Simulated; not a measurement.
Molecule: C4H5, charge -1, multiplicity 1. It need not be the lowest isomer of its formula. Whether it binds its extra electron was not tested at this geometry. 
Geometry from a B3LYP-D3(BJ)/def2-TZVP optimisation:
```xyz
9

C      1.5379    -0.0051     0.0090
C      0.0601     0.0622    -0.0774
C     -0.9936     0.7136     0.3225
C     -1.1045    -0.8448    -0.2461
H      1.8052    -0.9240     0.5511
H      2.0006    -0.0876    -0.9829
H      1.9780     0.8591     0.5226
H     -1.2837     1.3596     1.1448
H     -1.4989    -0.7628    -1.2838
```
Charge -1, spin multiplicity 1.

Basis-set convergence of Hartree-Fock and CCSD(T) correlation energies (hartree) with the program. Cores are frozen in the correlated levels unless marked. Spin-orbit coupling is left out. No relativistic terms. This anion needs diffuse functions, which these sets lack.

The Hartree-Fock reference is unstable (checked in the largest basis), which strains HF and MP2. 

```tsv
basis	functions	E(HF)	E(corr, CCSD(T))
cc-pVDZ	-	-154.16169	-0.61652
cc-pVTZ	190	-154.21128	-0.73859
cc-pVQZ	370	?	?
```

Question: What belongs in the gaps?

Answer: 
- cc-pVQZ, E(HF): -154.22548
- cc-pVQZ, E(corr, CCSD(T)): -0.77580
